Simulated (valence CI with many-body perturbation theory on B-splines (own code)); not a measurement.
# Sensitivity of CI+MBPT for Eu XLI

Calculated by valence CI with perturbative core correlation (CI+MBPT): five valence electrons over a frozen Dirac-Fock core [Ar], a basis of 6 s, 6 p, 5 d, 5 f, 1 g functions for each j, with the one-electron correlation potential Σ1, the two-electron term Σ2, the three-electron term Σ3, Breit, model QED; selected CI, second order for the rest, scaled by the run's own slope (own B-spline code, finite nucleus).

The last digits are not significant, and no measured levels were compared; by estimate large intervals hold to a few tenths of a per cent, small ones and those within an open d or f shell to about a per cent. Among the levels kept, up to 420 cm⁻¹ of a level comes from second order outside the variational space, and about a tenth of that is noise between levels of different J, which matters for small intervals. Only levels of the ground parity were solved; by the run's estimate the other parity begins above the list, which can be wrong where configurations are misplaced.

The reference run has the lowest level (3d3/2^4 3d5/2) J=5/2 and an ionisation energy of 3021.96 eV. Its largest variational space holds 9999 state functions.

Levels are named by their leading jj configuration (3d3/2^4 stands for four electrons in 3d with j = 3/2), which in mixed levels can hold well under half, so a name can repeat and another be missing. Letters in brackets count levels of one name in rising energy.

Changed runs:
A. correlating orbitals by l 3 3 3 3 1 → 4 4 0 0 0; scale of Σ1 1 → 0; scale of Σ2 1 → 0; three-electron term on → off
B. size limit of the variational space 10000 → 1500; screening of Σ1 on → off
C. selection threshold (hartree) 2e-08 → 1e-05
D. start configuration 3d5 → 3s5 (bad on purpose)

Excitation energies of the reference run in cm⁻¹, and shifts in cm⁻¹:

| Level | Reference | A | B | C |
| --- | --- | --- | --- | --- |
| (3d3/2^3 3d5/2^2) J=5/2 [a] | 186273 | -6902 | +41 | +39 |
| (3d3/2^3 3d5/2^2) J=7/2 [a] | 266907 | -3573 | +259 | +407 |
| (3d3/2^3 3d5/2^2) J=3/2 [a] | 275560 | -616 | +160 | +274 |
| (3d3/2^3 3d5/2^2) J=11/2 | 277790 | -6192 | +356 | +94 |
| (3d3/2^3 3d5/2^2) J=9/2 | 307599 | -3714 | +171 | +476 |
| (3d3/2^3 3d5/2^2) J=5/2 [b] | 324587 | -1152 | +199 | +298 |
| (3d3/2^3 3d5/2^2) J=1/2 | 337650 | +566 | +301 | -105 |
| (3d3/2^3 3d5/2^2) J=7/2 [b] | 361375 | +2012 | +317 | +491 |
| (3d3/2^3 3d5/2^2) J=3/2 [b] | 445387 | +2166 | +300 | +382 |
| (3d3/2^2 3d5/2^3) J=5/2 [a] | 450297 | -7728 | +250 | +244 |
| (3d3/2^2 3d5/2^3) J=7/2 [a] | 497994 | -7480 | +349 | +340 |
| (3d3/2^2 3d5/2^3) J=11/2 | 504380 | -11735 | +430 | +422 |
| Ionisation energy (eV) | 3021.96 | -13.55 | -0.14 | -0.044 |

Run D: It gave no result: a shell was given more electrons than it holds. The program said: "a valence shell holds more than 4l+2 electrons".

Cost: 4 of the runs behind this took 16 to 29 s of wall time each, on one thread of Arm Neoverse V1. The hosts were shared with other jobs, which can slow a run.
